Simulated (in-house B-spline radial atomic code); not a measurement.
## Ionising At4+ with different functionals

Computed with a radial B-spline atomic code at the basis-set limit: scalar-relativistic (spin-free X2C) Hamiltonian, Fermi nucleus of rms radius 5.53912 fm, spin-polarised at highest spin, spherical fractional occupations for the functionals, the average over the highest-spin determinants for Hartree-Fock. The ionisation energy is the difference of two self-consistent energies, [Xe] 4f14 5d10 6s2 6p1 → [Xe] 4f14 5d10 6s2, without Breit or QED terms; ε is the level of the shell that loses the electron (its least bound occupied spin orbital). There is no spin-orbit coupling in this Hamiltonian.

Hybrids are left out here: with spherical fractional occupations of an open shell their exact exchange keeps a self-interaction that integer-occupation calculations don't have.

```tsv
method	rung	ΔSCF (eV)	-ε(6p) (eV)
Hartree-Fock	Hartree-Fock	46.64	46.84
LDA VWN5	LDA	47.90	42.99
LDA PW92	LDA	47.89	42.98
LDA exchange-only	LDA	46.63	41.81
PBE	GGA	47.47	42.63
PBEsol	GGA	47.52	42.72
BLYP	GGA	47.54	42.59
RPBE	GGA	47.31	42.51
PW91	GGA	47.58	42.74
BP86	GGA	47.63	42.81
AM05	GGA	47.50	42.69
OLYP	GGA	47.26	42.49
TPSS	meta-GGA	?	?
SCAN	meta-GGA	47.57	42.77
r2SCAN	meta-GGA	?	?
revTPSS	meta-GGA	47.17	42.48
```

(1) What does r2SCAN give?

(2) What does TPSS give?

(3) How do they compare with the NIST value?

Results:

(1) ΔSCF 47.23 eV, and -ε(6p) = 42.70 eV.

(2) ΔSCF 47.22 eV, and -ε(6p) = 42.50 eV.

(3) NIST lists 50.390 eV (semi-empirical, ground level to ground level). Errors run from -3.76 to -2.49 eV. The correlated functionals all miss on the same side by more than they spread, so the cause is common to them (spin-orbit coupling, Breit-QED terms, multiplet and fine-structure energies, or a listed next ion that isn't the cheapest removal here) and closeness doesn't rank the functionals. Hartree-Fock also lacks correlation.

Run times: 16 timed runs behind this took 0.4 to 0.72 s of wall time each (median 0.46 s), on one thread (processor not recorded).
